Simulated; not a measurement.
Which is lower?

The two ends of one reaction step of CH₁₀Cl₂O₂Si₂, singlet (PBE0-D4/def2-TZVP).

A:

```xyz
17
angstrom
Si -0.1520 1.4751 -0.2676
Si 1.8790 0.3050 -0.2946
Cl -1.4293 0.6464 -1.6990
Cl 0.2419 3.3894 -0.9456
C -1.0889 1.6276 1.3194
H -0.3989 -2.0083 0.2710
O -0.1572 -1.4085 1.0012
H -0.2302 -2.9069 -1.9551
O -0.9269 -2.6325 -1.3535
H 2.3653 0.0459 1.0844
H 1.7720 -0.9591 -1.0652
H 2.8809 1.1693 -0.9798
H -1.3704 0.6334 1.6676
H -0.4589 2.1074 2.0727
H -1.9801 2.2401 1.1682
H 0.2807 -1.9479 1.6620
H -1.2268 -1.7765 -1.6861
```

B:

Si1  (-1.309, 0.496, 0.393)
Si2  (2.724, -0.145, -0.312)
Cl3  (-3.285, -0.089, 0.412)
Cl4  (-1.040, 1.428, -1.430)
C5  (-0.969, 1.666, 1.768)
H6  (-0.766, -1.593, -2.445)
O7  (-0.349, -0.798, 0.493)
H8  (1.967, -0.593, -1.507)
O9  (-0.927, -2.244, -1.755)
H10  (2.121, 1.097, 0.233)
H11  (2.734, -1.209, 0.720)
H12  (4.123, 0.149, -0.722)
H13  (-1.141, 1.170, 2.726)
H14  (0.071, 1.995, 1.724)
H15  (-1.620, 2.539, 1.702)
H16  (-0.462, -1.455, -0.224)
H17  (-1.873, -2.414, -1.777)
(Å)

Basis: def2-TZVPP; cores frozen in the correlated methods. B3LYP uses VWN-RPA correlation.

(1) Which structure is lower at CCSD(T), and by how much? (To be estimated.)

No T1 diagnostic of these runs exceeds 0.011.

Results:

(1) By the calculation: B, by 1.150 eV (electronic energy, against the other). By their contacts, A is a complex of CH₆Cl₂Si₂ ([CH3][Si]([SiH3])([Cl])[Cl]) + H₂O + H₂O and B is a complex of CH₄Cl₂OSi ([CH3][Si]([OH])([Cl])[Cl]) + SiH₄ + H₂O.

All methods give the same order:

| method | E(B) − E(A) (eV) |
| --- | --- |
| SPW92 | -0.877 |
| PBE-D4 | -0.897 |
| BLYP-D4 | -1.065 |
| r2SCAN-D4 | -1.118 |
| B97M-V | -1.145 |
| PBE0-D4 | -0.978 |
| B3LYP-D4 | -1.117 |
| r2SCAN0-D4 | -1.135 |
| BHLYP-D4 | -1.198 |
| CAM-B3LYP-D4 | -1.191 |
| wB97X-V | -1.121 |
| wB97M-V | -1.159 |
| B2PLYP | -1.180 |
| PBE-QIDH | -1.100 |
| RPA on PBE | -1.176 |
| HF | -1.438 |
| MP2 | -1.185 |
| CCSD | -1.190 |
| CCSD(T) | -1.150 |

Labels in which every atom is bracketed show which atoms are joined, not bond orders.

For scale, one of the runs: CCSD(T)/def2-TZVPP, 401 basis functions, launched by `dft run in.yaml --threads 4 --pin off --events-out ev --progress --plain --max-ram 66560MiB --backend cuda --devices 0, --max-vram 37GiB`. Hardware: 4 CPU threads of an AMD EPYC 7R13 and a share of one NVIDIA H100, shared host. Wall time 25 s; peak host memory 1 GiB.
